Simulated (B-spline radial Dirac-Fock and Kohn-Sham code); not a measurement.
**Core-hole lifetimes of Cu³⁺**

System: Cu³⁺, [Ar] 3d8, inside a Watson sphere of charge -3 and radius 2.2 Å (a model of the Madelung potential; inside it an electron's potential energy is raised by 19.6 eV).

Input file task.json (cfg lists n, l and occupation; rrms is the nuclear radius in fm):

```json
{"items": [{
  "Z": 29,
  "q": 3,
  "cfg": [[1, 0, 2], [2, 0, 2], [2, 1, 6], [3, 0, 2], [3, 1, 6], [3, 2, 8]],
  "A": 63,
  "rrms": 3.8823,
  "watson": [-3, 2.2],
  "do": ["binding", "quiet", "decay"],
  "holes": ["K", "L1", "L2", "L3", "M1", "M2", "M3"]
}]}
```

Launch: `python xray_run.py task.json out`

The computed values come from a B-spline atomic structure program: independent-particle rates on relativistic LDA orbitals of the hole state (multipoles up to L = 3, Coulomb Auger matrix elements, transition energies from Dirac-Fock).

Partial widths are in eV. Coster-Kronig decay leaves a hole in the same principal shell; its rates are the weakest part of the model, often 1.5 to 2.5 times too large and more for N holes. Holes without an open Auger channel, or with an unreliable SCF state, are not listed.

| hole | radiative | Auger | Coster-Kronig | total | fluorescence yield | lifetime (fs) |
| --- | --- | --- | --- | --- | --- | --- |
| K (1s) | 0.665 | 0.812 | 0 | 1.48 | 0.450 | 0.446 |
| L1 (2s) | 0.00516 | 0.420 | 7.25 | 7.68 | ? | ? |
| L2 (2p1/2) | 0.00574 | 0.595 | 0 | 0.601 | 0.00955 | 1.10 |
| L3 (2p3/2) | 0.00566 | 0.614 | 0 | 0.620 | 0.00914 | 1.06 |
| M1 (3s) | 4.17e-05 | 0 | 0.197 | 0.197 | 0.000211 | 3.34 |
| M2 (3p1/2) | 9.38e-05 | 0 | 2.50 | 2.50 | 3.75e-05 | 0.263 |
| M3 (3p3/2) | 8.75e-05 | 0 | 2.37 | 2.37 | 3.68e-05 | 0.277 |

Task: What are the fluorescence yield and the lifetime of the L1 (2s) hole?

Result: The yield is the radiative width over the total, 0.000672, and the lifetime is ħ/Γ = 0.0857 fs.
